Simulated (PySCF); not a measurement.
Bonds (- single, = double, # triple, : aromatic): F1-C2 1.324 Å, C2-F3 1.324 Å, C2-F4 1.351 Å, C2-C5 1.535 Å, C5-C6 1.537 Å, C6-N7 1.496 Å, N7-C8 1.496 Å, C8-C5 1.537 Å. C5 carries H9; C6 carries H10, H11; N7 carries H12, H13; C8 carries H14, H15. Formal charges: N7 +1.

Total charge +1. H11, H13, H14 are cis to C2 on the ring; H10, H12, H15 are trans to C2 on the ring.

Geometry: GFN2-xTB; GIAO shifts from PySCF 2.14.0 with density-fitted response routines, gas phase, non-relativistic, averaged over equivalent atoms.

At PBE0/pcSseg-1 (171 basis functions, 24 s wall time on 1 thread of an Arm Neoverse V2, shared host):
```csv
atoms,δ (ppm)
F1/F3/F4,-91.9
C2,133.4
C6/C8,54.0
C5,41.8
N7,55.4
H13,5.73
H10/H15,5.15
H12,4.91
H11/H14,4.80
H9,3.55
```

Scale: ¹⁹F (σref 170.95) against CFCl3; ¹³C (σref 186.93), ¹H (σref 31.72) against TMS; ¹⁵N (σref 267.73) against NH3 (reference shieldings calculated alike).

Estimate the result of repeating the calculation with B3LYP/pcSseg-1.

Results:


```tsv
atoms	δ at B3LYP/pcSseg-1	change
F1/F3/F4	-93.7	-1.8
C2	135.9	+2.5
C6/C8	55.5	+1.5
C5	43.6	+1.8
N7	59.8	+4.4
H13	5.73	+0.00
H10/H15	5.12	-0.03
H12	4.93	+0.02
H11/H14	4.80	+0.00
H9	3.55	+0.00
```

Referencing at the same level of theory: ¹⁹F (σref 165.53) vs CFCl3; TMS for ¹³C (σref 181.92) and ¹H (σref 31.83); NH3 for ¹⁵N (σref 265.81).

The largest change is at N7 (ammonium nitrogen). Cost: 171 basis functions, about 60 core-seconds. The order of the carbon signals is the same at both levels.

Unscaled 19F shifts against computed CFCl3 carry errors that often reach 10 to 50 ppm. Experimental scales use liquid or dissolved standards, which lie at an offset from isolated NH3 (liquid NH3: subtract about 20 ppm).
